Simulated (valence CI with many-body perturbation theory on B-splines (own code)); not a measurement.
# No³⁹⁺ in three bases

Calculated by valence CI with perturbative core correlation (CI+MBPT): three valence electrons over a frozen Dirac-Fock core [Kr] 4d10 4f14, a basis of 9 s, 9 p, 8 d, 6 f, 3 g, 1 h functions for each j, with the one-electron correlation potential Σ1, the two-electron term Σ2, the three-electron term Σ3, Breit, model QED; selected CI, second order for the rest, scaled by the run's own slope (own B-spline code, finite nucleus).

The last digits are not significant, and no measured levels were compared; by estimate large intervals hold to a few tenths of a per cent, small ones and those within an open d or f shell to about a per cent. The list stops below the first excitations out of the core.

The reference run has the lowest level (5s^2 5p1/2) J=1/2 and an ionisation energy of 1567.27 eV. Its largest variational space holds 4608 state functions.

Levels are named by their leading jj configuration (3d3/2^4 stands for four electrons in 3d with j = 3/2), which in mixed levels can hold well under half, so a name can repeat and another be missing. Letters in brackets count levels of one name in rising energy.

Changed runs:
A. basis 6 s, 6 p, 5 d, 3 f, 1 g
B. basis 5 s, 5 p, 4 d, 2 f

Excitation energies of the reference run in cm⁻¹, and shifts in cm⁻¹:

```csv
Level,Reference,A,B
(5s 5p1/2^2) J=1/2,721344,-8.2,+25
(5s^2 5p3/2) J=3/2,1166810,-67,-128
(5s 5p1/2 5p3/2) J=3/2 [a],1804640,-224,-577
(5s 5p1/2 5p3/2) J=5/2,1857350,-103,-171
(5s 5p1/2 5p3/2) J=3/2 [b],1923220,-5.2,+132
(5s 5p1/2 5p3/2) J=1/2,1928950,-12,+76
Ionisation energy (eV),1567.27,-0.034,-0.08
```

Timing: 3 timed runs behind this needed 74 to 97 s of wall time each, on one thread of Arm Neoverse V1. The hosts were shared, so the times are rough.
